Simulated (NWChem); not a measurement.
```
          SMILES  formula       geometry optimised at
-  -------------  -------  --------------------------
A   [SeH][Mg][I]   MgHSeI         PBE-D3(BJ)/def2-SVP
B    C=C1C=CN=C1    C5H5N  B3LYP/6-31G* (spherical d)
C  [F][AlH][SeH]  AlH2SeF               PBE0/def2-SVP
D           IBCl    BHICl         PBE-D3(BJ)/def2-SVP
```

Question: Rank by dipole moment, lowest first, as NWChem gives it at revPBE/def2-SVP; def2 core potentials past Kr. Flexible species stand in one conformer each, which need not be the lowest.

Answer: D (0.17 D), A (0.71 D), C (1.64 D), B (2.77 D)
